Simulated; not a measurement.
Valence configurations of neutral bohrium (all share [Rn]). All-electron calculation, Dirac Kohn-Sham, PBE, spin-unpolarised, spherical densities, point nucleus; open shells fill j = l - 1/2 first. Program: a radial shooting solver on a logarithmic mesh with Libxc functionals. Energies are relative to 5f14 6d5 7s2; eigenvalues in eV.

| valence | E (eV) | e(5f5/2) | e(5f7/2) | e(6d3/2) | e(6d5/2) | e(7p1/2) |
|---|---|---|---|---|---|---|
| 5f14 6d5 7s2 | 0.000 | -36.926 | -32.851 | -4.982 | -3.403 | - |
| 5f14 6d4 7s2 7p1 | 1.572 | -39.358 | -35.280 | -6.718 | - | -3.030 |
| 5f14 6d5 7s1.5 7p0.5 | 2.473 | -37.555 | -33.479 | -5.513 | -3.905 | -2.537 |
| 5f14 6d6 7s1 | 3.807 | -35.944 | -31.870 | -4.421 | -2.915 | - |
| 5f14 6d5 7s1 7p1 | 4.993 | -38.156 | -34.080 | -6.015 | -4.379 | -2.830 |
| 5f14 6d7 | 7.778 | -35.135 | -31.061 | -3.980 | -2.541 | - |
| 5f14 6d6 7p1 | 8.636 | -37.109 | -33.034 | -5.414 | -3.852 | -2.672 |
| 5f13 6d6 7s2 | 31.833 | -42.683 | -38.479 | -6.070 | -4.252 | - |
| 5f13 6d7 7s1 | 35.122 | -41.514 | -37.312 | -5.364 | -3.627 | - |
| 5f12 6d7 7s2 | 68.468 | -48.473 | -44.140 | -7.141 | -5.091 | - |

NIST lists [Rn] 5f14 6d5 7s2 as the ground configuration; this level of theory agrees among the configurations tried. The energies are those of spherical spin-averaged densities, not of single terms.

Time and hardware: 10 timed runs behind this took 0.31 to 0.34 s of wall time each (median 0.32 s), on one thread (processor not recorded).
